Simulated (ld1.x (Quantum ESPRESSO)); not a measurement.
## Configuration tests for gold (PAW)

ld1.x (Quantum ESPRESSO) 7.5 input, shortened:

```
&input
   title='Au', zed=79., rel=1, dft='PZ', iswitch=3,
   config='[Xe] 4f14 5d9 6s0 6p0'
 /
 &inputp
   pseudotype=3, lpaw=.true., tm=.true., lloc=-1, rcloc=0.55,
   nlcc=.true., new_core_ps=.true.,
   which_augfun='PSQ', rmatch_augfun_nc=.true.
 /
8
5S  1  0   2.00   0.00  1.40  1.80  0.0
6S  2  0   0.00   0.00  1.40  1.80  0.0
5P  2  1   6.00   0.00  1.70  1.85  0.0
6P  3  1   0.00   0.00  1.70  1.85  0.0
5D  3  2   9.00   0.00  1.30  1.55  0.0
5D  3  2   0.00   2.10  1.30  1.55  0.0
4F  4  3  14.00   0.00  0.60  0.70  0.0
4F  4  3   0.00  -4.25  0.60  0.70  0.0
 &test
   configts(1)='4f14 5s2 5p6 5d9 6s0 6p0'
 /
```

Energies are relative to the spin-unpolarised reference configuration 4f14 5s2 5p6 5d9 6s0 6p0; without spin polarisation the order of configurations can differ from experiment. Spin-polarised rows fill each open shell by Hund’s rule, majority spin first. Not all tests gave a result: 1 of 9 tests not solved or not reliable. Left out of the table: 4f13 5s2 5p6 5d10 6s1 6p0 (solver errors, printed error -12946 eV).

Its overlap operator is not positive definite in a basis up to 400 Ry (lowest eigenvalue s -0.20, p -0.75, d -0.63), so the file is unfit for use: the generalised eigenproblem breaks down once the basis is large enough, and its test numbers describe a broken file.

| valence configuration | charge | ΔE all-electron (eV) | error AE − PS (meV) |
| --- | --- | --- | --- |
| 4f14 5s2 5p6 5d10 6s1 6p0 | 0 | -31.275 | +12 |
| 4f14 5s2 5p6 5d10 6s0 6p0 | +1 | -21.501 | +4.4 |
| 4f14 5s2 5p6 5d8 6s0 6p0 | +3 | 34.167 | -5.0 |
| 4f14 5s2 5p6 5d9 6s1 6p0 | +1 | -18.901 | +6.4 |
| 4f14 5s2 5p5 5d10 6s1 6p0 | +1 | 35.125 | +27 |
| 4f14 5s2 5p6 5d10 6s0.5 6p0 | +0.5 | -27.328 | +8.9 |
| 4f14 5s2 5p6 5d9 6s0 6p0 (spin-polarised) | +2 | -0.141 | +0.4 |
| 4f14 5s2 5p6 5d10 6s1 6p0 (spin-polarised) | 0 | -31.409 | +13 |

The ghost test of this file was not conclusive.

Time and hardware: the calculation behind this took 4.8 s of wall time on one thread (processor not recorded).
